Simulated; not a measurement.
A set of 12 reactions (ligand exchange), with CCSD(T)/CBS values in kJ/mol:

| reaction | ΔE |
| --- | --- |
| `B[CH2][GeH2][NH2]` + NH₃ → `[NH2][GeH2][NH2]` + `BC` | -0.3 |
| `BO[SiH](C)F` + `CBS` → `BSBC` + `C[SiH](O)F` | 63.6 |
| `B[Si](Cl)(Cl)Cl` + NH₃ → `N[Si](Cl)(Cl)Cl` + BH₃ | -77.5 |
| `CO[SiH](F)SC` + H₂Se → `CO[SiH](F)[SeH]` + CH₃SH | 2.3 |
| `N[SiH2]OC=O` + CH₃OH → `CO[SiH2]N` + `O=CO` | -9.4 |
| `[SiH3]S[SiH]1CO1` + H₂S → `S[SiH]1CO1` + `[SiH3]S` | 7.9 |
| `BN(CC)C(C)(C)C` + `[OH][GaH2]` → `B[O][GaH2]` + `CCNC(C)(C)C` | 21.7 |
| `P[SiH2][AlH][Cl]` + `CC(C)N` → `CC(C)[NH][AlH][Cl]` + `[SiH3]P` | -87.9 |
| `N#CBCl` + `CCO` → `CCOBCl` + `C#N` | -109.3 |
| `C#C[SiH2]N` + `BO` → `BO[SiH2]N` + `C#C` | -62.7 |
| `C=[C]([AlH2])SC` + `C[SiH2]N` → `C[SiH2][NH][AlH2]` + `C=CSC` | -96.9 |
| `F[SiH2]N[SiH2]Cl` + `CC[NH][GeH3]` → `CC[N]([GeH3])[SiH2]Cl` + `N[SiH2]F` | -12.7 |

Program: an electronic-structure code. Geometries: PBE0-D4/def2-TZVP. ΔE: electronic, gas phase. CCSD(T)/CBS adds triple-zeta CCSD(T) − MP2 to the extrapolated MP2 energy (def2 sets, frozen cores). This one scheme is used for every species. Functionals use def2-TZVPP. B3LYP here is the variant with VWN-RPA as its local correlation; programs differ in this. For Ga, Ge, Se outer-core shells are correlated without core-valence functions, which leaves a few kJ/mol of doubt a bond. Scalar relativity is left out up to krypton. One conformer a species, not always the lowest.

Problem. Give the mean, mean absolute and largest difference (level minus CCSD(T)/CBS, kJ/mol) for: r2SCAN-D4, PBE0-D4, B3LYP-D4, ωB97X-V, ωB97M-V, PBE, B3LYP, HF/def2-TZVPP, SCS-MP2/def2-TZVPP, CCSD/def2-TZVPP, HF/def2-QZVPP, SCS-MP2/def2-QZVPP, HF/CBS(def2), MP2/CBS(def2). (Estimate.)

Solution. The calculation gave: 
| level | mean | mean absolute | largest |
| --- | --- | --- | --- |
| r2SCAN-D4 | 0.6 | 2.6 | -5.3 |
| PBE0-D4 | 3.1 | 4.8 | 14.1 |
| B3LYP-D4 | -0.5 | 2.9 | -9.5 |
| ωB97X-V | -1.0 | 2.5 | -9.0 |
| ωB97M-V | -1.2 | 2.6 | -5.8 |
| PBE | 4.8 | 7.8 | 19.3 |
| B3LYP | -1.3 | 6.0 | -18.7 |
| HF/def2-TZVPP | -7.9 | 12.8 | -43.2 |
| SCS-MP2/def2-TZVPP | -2.4 | 3.4 | -11.1 |
| CCSD/def2-TZVPP | -1.5 | 2.8 | -8.7 |
| HF/def2-QZVPP | -8.2 | 13.4 | -43.4 |
| SCS-MP2/def2-QZVPP | -2.5 | 3.0 | -10.2 |
| HF/CBS(def2) | -8.3 | 13.5 | -43.4 |
| MP2/CBS(def2) | -1.3 | 2.8 | -8.1 |

The largest T1 diagnostic in the set is 0.016, for `O=CO` (customary mark 0.02).

CCSD(T)/CBS is a level of theory with its own doubt, and the functionals carry their triple-zeta basis error, so these figures describe this set and don't rank the functionals.

Wall times of runs on species here (3 to 24 atoms): PBE0-D4/def2-TZVPP single point (47 runs), 0.25 to 6.5 s each on 2 to 4 threads, plus one NVIDIA H100 GPU for 5 of the runs; B97M-V/def2-TZVPP single point (39 runs), 0.55 to 13 s each on 2 to 4 threads, plus one NVIDIA H100 GPU for 3 of the runs; MP2/def2-QZVPP single point (33 runs), 3.7 to 31 s each on 2 to 4 threads, plus one NVIDIA H100 GPU for 6 of the runs; PBE0-D4/def2-TZVP vibrational analysis (37 runs), 2.9 s to 3.4 min each on 2 to 4 threads, plus one NVIDIA H100 GPU for 2 of the runs. They ran on various AMD EPYC, Arm Neoverse and Intel Xeon processors (where recorded). Some hosts and some GPUs were shared, and the program was a development build.
